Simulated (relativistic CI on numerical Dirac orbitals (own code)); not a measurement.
Calculated at this level of theory: Dirac-Coulomb-Breit CI, KLI orbitals optimised for each configuration, QED by a radiative potential, unscaled Slater integrals (own radial code, finite nucleus).

Configurations in the expansion (outside the closed core [Kr] 4d10 4f14): 5s2 5p6 5d5, 5s2 5p6 5d4 5f, 5s2 5p5 5d6, 5s2 5p6 5d4 5g, 5s2 5p6 5d4 6s, 5s2 5p5 5d5 5f, 5s 5p6 5d6, 5s2 5p6 5d3 5f 6s, 5s2 5p6 5d4 6p, 5s2 5p5 5d5 5g, 5s 5p6 5d5 5f, 5s2 5p6 5d3 6s 6p, 5s2 5p6 5d4 6d, 5s2 5p6 5d4 7s, 5s2 5p6 5d3 6s2, 5s2 5p6 5d2 5f 6s2, 5s2 5p6 5d2 5g 6s2, 5s2 5p5 5d3 5f 6s2, 5p6 5d7, 5p5 5d8, 5p5 5d7 5f. Double excitations out of closed p, d and f shells are left out; levels of such configurations are missing from the list, as are those of other unlisted configurations, and high levels can miss mixing partners. These lack a partner that the ground configuration has and come out too high: 5s2 5p5 5d5 5g.

At this charge energies of transitions that change n are usually good to better than 1 %, and those within a shell (Δn = 0) to a few per cent. Terms inside the open d or f shell come out 10 to 20 % too wide with unscaled integrals.

Outline of the computed level scheme of Hs XXXVI. Lowest level of each configuration: 5s2 5p6 5d5 2D_5/2 at 0.000 eV; 5s2 5p5 5d6 4G°_11/2 at 181.926 eV; 5s2 5p6 5d4 5f 4G°_5/2 at 187.497 eV.

Some strong electric-dipole decays among the lowest 45 levels: 5s2 5p5 5d6 2P°_3/2 → 5s2 5p6 5d5 2D_5/2 (7.4e+10 s⁻¹); 5s2 5p5 5d6 4D°_7/2 → 5s2 5p6 5d5 2D_5/2 (3.8e+10 s⁻¹); 5s2 5p5 5d6 4D°_7/2 → 5s2 5p6 5d5 2D_5/2 (2.1e+10 s⁻¹); 5s2 5p5 5d6 4G°_11/2 → 5s2 5p6 5d5 2H_11/2 (6.1e+09 s⁻¹).

LS names give the leading component of a level, which can be under half, so a name can repeat, a term be missing and a line seem to break the LS rules.

The calculation behind this took 17 s (wall time) on one thread of Arm Neoverse V1. The host was shared, so the time is rough.
